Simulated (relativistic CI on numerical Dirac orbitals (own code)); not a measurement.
Level scheme of Mt70+

Computed by Dirac-Coulomb-Breit CI, orbitals from a KLI potential per configuration, model QED (radiative potential, 1s self-energy scaled to tabulated hydrogen-like ionisation energies), unscaled Slater integrals (own radial code, finite nucleus).

Configurations in the expansion (outside the closed core [Ar] 3d10): 4s2 4p6 4d3, 4s2 4p6 4d2 4f, 4s2 4p5 4d4, 4s2 4p5 4d3 4f, 4s 4p6 4d4, 4s 4p6 4d3 4f, 4s2 4p6 4d 4f 5s, 4s2 4p6 4d2 5s, 4s2 4p6 4d2 5p, 4s2 4p5 4d3 5s, 4s2 4p6 4d2 5f, 4s2 4p6 4d 5s 5p, 4s 4p6 4d2 4f 5s, 4p6 4d4 4f, 4s2 4p6 4d2 6s, 4s2 4p6 4d2 6p, 4s2 4p6 4d2 6f, 4s2 4p6 4d2 7p, 4s2 4p6 4d 4f2, 4s2 4p6 4f3, 4s2 4p5 4d 4f3, 4s 4p6 4d 4f3, 4s2 4p6 4f2 5s, 4p6 4d5, 4p5 4d6, 4p5 4d5 4f, 4s2 4p6 4d 5s2, 4s2 4p6 4f 5s2, 4s2 4p5 4d 4f 5s2, 4s 4p6 4d 4f 5s2. Double excitations out of closed p, d and f shells are left out; levels of such configurations are missing from the list, as are those of other unlisted configurations, and high levels can miss mixing partners. These lack a partner that the ground configuration has and come out too high: 4s2 4p6 4d2 5p, 4s2 4p5 4d3 5s, 4s2 4p6 4d2 5f, 4s2 4p6 4d2 6s, 4s2 4p6 4d2 6p.

The lowest level is 4s2 4p6 4d3 2D_3/2, with 43 % of that term; Hund's rules for 4s2 4p6 4d3 give 4F with J = 3/2, of which the calculation keeps J, while another term leads.

```tsv
No.	Configuration	Term	J	E (10³ cm⁻¹)	%	Lifetime (s)
1	4s2 4p6 4d3	2D	3/2	0.0	43	
2	4s2 4p6 4d3	4F	5/2	1074.1	77	3.90e-08
3	4s2 4p6 4d3	4P	3/2	1103.9	37	5.04e-08
4	4s2 4p6 4d3	2H	9/2	1130.5	51	
5	4s2 4p6 4d3	2G	7/2	1135.6	50	1.98e-05
6	4s2 4p6 4d3	4P	1/2	1136.5	55	1.36e-07
7	4s2 4p6 4d3	2D	5/2	1275.6	53	6.55e-07
8	4s2 4p6 4d3	4F	7/2	2197.1	74	2.37e-08
9	4s2 4p6 4d3	4F	9/2	2228.0	46	3.98e-08
10	4s2 4p6 4d3	4P	3/2	2253.5	39	2.24e-08
11	4s2 4p6 4d3	4P	5/2	2269.7	50	3.70e-08
12	4s2 4p6 4d3	2P	1/2	2271.7	55	3.24e-08
13	4s2 4p6 4d3	2H	11/2	2279.7	99	1.07e-07
14	4s2 4p6 4d3	2F	7/2	2327.8	72	8.45e-08
15	4s2 4p6 4d3	2F	5/2	2332.7	47	6.41e-08
16	4s2 4p6 4d3	2D	3/2	2451.0	86	5.26e-08
17	4p5 4d4(1S)	2P°	3/2	2459.9	20	2.46e-11
18	4s2 4p6 4d3	2G	9/2	3353.3	45	2.14e-08
19	4s2 4p6 4d3	2P	3/2	3428.2	46	2.09e-08
20	4s2 4p6 4d3	2D	5/2	3484.8	56	1.95e-08
21	4p5 4d4(3P)	4D°	5/2	3487.1	30	2.72e-11
22	4p5 4d4(5D)	4P°	1/2	3538.3	27	1.53e-11
23	4p5 4d4(3P)	2D°	3/2	3545.6	26	3.09e-11
24	4p5 4d4(1D)	2F°	7/2	3547.3	26	3.22e-11
25	4p5 4d4(3F)	4F°	9/2	3549.0	26	3.28e-11
26	4p5 4d4(1G)	2H°	11/2	3577.5	31	6.12e-11
27	4s2 4p5 4d4	2F°	7/2	3595.5	21	1.96e-11
28	4p5 4d4(1G)	2F°	5/2	3623.1	24	1.72e-11
29	4p5 4d4(3F)	4D°	3/2	3657.9	21	1.81e-11
30	4p5 4d4(3F)	4D°	5/2	3668.4	22	1.02e-11
31	4p5 4d4(3F)	2G°	9/2	3686.9	33	5.17e-11
32	4p5 4d4(1G)	2F°	5/2	3707.8	26	1.68e-12
33	4p5 4d4(1F)	2F°	7/2	3708.1	25	3.32e-11
34	4p5 4d4(1F)	2D°	3/2	3755.1	26	1.15e-12
35	4p5 4d4(5D)	4D°	1/2	3763.0	23	7.86e-13
36	4d2(3F) 4f	4H°	7/2	3869.5	44	1.07e-10
37	4d2(3F) 4f	4I°	9/2	3879.2	56	8.75e-11
38	4d2(1D) 4f	2P°	1/2	4058.0	29	2.20e-13
39	4d2(1S) 4f	2F°	5/2	4066.7	43	8.56e-11
40	4d2(1D) 4f	2F°	7/2	4302.0	26	2.85e-12
41	4d2(1D) 4f	2D°	3/2	4302.9	27	1.14e-13
42	4d2(3F) 4f	4F°	5/2	4323.3	22	3.98e-13
43	4d2(3F) 4f	4I°	11/2	4332.5	28	3.68e-12
44	4d2(3F) 4f	4H°	9/2	4339.4	30	3.49e-12
45	4d2(1D) 4f	2P°	3/2	4347.9	26	1.02e-12
```

Energies count from the lowest computed level; ° marks odd parity; lifetimes are radiative, by E1, M1, E2, M2, E3 decay to levels of this space only; some are left blank where a channel outside the calculation adds to the decay or the decay crosses a small, uncertain gap. Percentages are summed over parent terms; the parents shown are those of the largest component, closed shells are left out there.

The mean weight of the leading LS term, summed over parents, in these 45 levels is 40 %, and that of the leading jj configuration (from the same eigenvectors) 93 %, so jj coupling describes them better and the LS labels are nominal.

At this charge energies of transitions that change n are usually good to better than 1 %, and those within a shell (Δn = 0) to a few per cent.

LS names give the leading component of a level, which can be under half, so a name can repeat, a term be missing and a line seem to break the LS rules.

Cost: the run behind this took 12 s of wall time on one thread of Intel Xeon Platinum 8488C (Sapphire Rapids). The host was shared with other jobs, which can slow a run.
